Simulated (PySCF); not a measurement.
Predicted microwave data (PBE0/pcSseg-1 in PySCF (dipole) on a GFN2-xTB geometry, gas phase) for one isomer of C6H11ClSi:

```
Rotational constants : A = 2080, B = 1031, C = 780.6 MHz
Dipole components    : |μa| = 1.78 D, |μb| = 0.35 D, |μc| = 0.51 D
Inertial defect      : -85.62 u·Å²
κ                    : -0.61
```

Question: Which candidate fits, each taken in the one conformer that was computed?
A. `[CH2:1]=[C:2]1[CH2:3][C@@H:4]([CH3:5])[CH2:6][Si@@H:7]1[Cl:8]` with C1–C2–C3–C4 -146°, C2–C3–C4–C5 -170°, C3–C4–C6–Si7 39°, C4–C6–Si7–Cl8 98°
B. `[CH3:1][CH2:2][CH2:3][C:4]1=[CH:5][SiH2:6][C@H:7]1[Cl:8]` with C1–C2–C3–C4 -64°, C2–C3–C4–C5 118°
C. `[CH2:1]=[C:2]=[C:3]([CH3:4])[Si@@H:5]([Cl:6])[CH2:7][CH3:8]` with C2–C3–Si5–Cl6 -119°, C3–Si5–C7–C8 66°
D. `[CH2:1]=[C:2]([CH3:3])[Si@H:4]([Cl:5])/[CH:6]=[CH:7]\[CH3:8]` with C1–C2–Si4–Cl5 118°, C2–Si4–C6–C7 -68°
E. `[CH2:1]=[C:2]1[CH2:3][CH2:4][CH2:5][CH2:6][Si@@H:7]1[Cl:8]` with C1–C2–C3–C4 -125°, C2–C3–C4–C5 -68°, C3–C4–C5–C6 71°, C4–C5–C6–Si7 -57°

Answer: A. It is C=C1C[C@@H](C)C[Si@@H]1Cl, an asymmetric top, point group C1. The candidates at the same level (rigid rotor, commonest isotopes):

```json
{"SMILES": "CCCC1=C[SiH2][C@H]1Cl", "A (MHz)": "1833", "B (MHz)": "1025", "C (MHz)": "757.0", "μa (D)": "1.39", "μb (D)": "1.64", "μc (D)": "0.21", "Δ (u·Å²)": "-101.37", "point group": "C1", "rotor": "asymmetric top"}
{"SMILES": "C=C1C[C@@H](C)C[Si@@H]1Cl", "A (MHz)": "2080", "B (MHz)": "1031", "C (MHz)": "780.6", "μa (D)": "1.78", "μb (D)": "0.35", "μc (D)": "0.51", "Δ (u·Å²)": "-85.62", "point group": "C1", "rotor": "asymmetric top"}
{"SMILES": "C=C(C)[Si@H](Cl)/C=C\\C", "A (MHz)": "1627", "B (MHz)": "1073", "C (MHz)": "728.8", "μa (D)": "2.19", "μb (D)": "1.39", "μc (D)": "0.22", "Δ (u·Å²)": "-88.08", "point group": "C1", "rotor": "asymmetric top"}
{"SMILES": "C=C=C(C)[Si@@H](Cl)CC", "A (MHz)": "1488", "B (MHz)": "1120", "C (MHz)": "742.6", "μa (D)": "1.74", "μb (D)": "0.49", "μc (D)": "0.46", "Δ (u·Å²)": "-110.28", "point group": "C1", "rotor": "asymmetric top"}
{"SMILES": "C=C1CCCC[Si@@H]1Cl", "A (MHz)": "2143", "B (MHz)": "1127", "C (MHz)": "806.2", "μa (D)": "2.18", "μb (D)": "0.19", "μc (D)": "0.12", "Δ (u·Å²)": "-57.41", "point group": "C1", "rotor": "asymmetric top"}
```

`C=C=C(C)[Si@@H](Cl)CC` has A 28 % too low; `C=C(C)[Si@H](Cl)/C=C\C` has A 22 % too low; `C=C1CCCC[Si@@H]1Cl` has B 9 % too high; `CCCC1=C[SiH2][C@H]1Cl` has A 12 % too low. No structure here is proved a minimum.

Time and hardware: 5 timed runs behind this (PBE0/pcSseg-1 NMR shielding; inputs of 19 atoms) needed 50 to 98 s of wall time each (median 74 s), on one thread of various AMD EPYC, Arm Neoverse and Intel Xeon processors. The hosts were shared, so the times are rough.
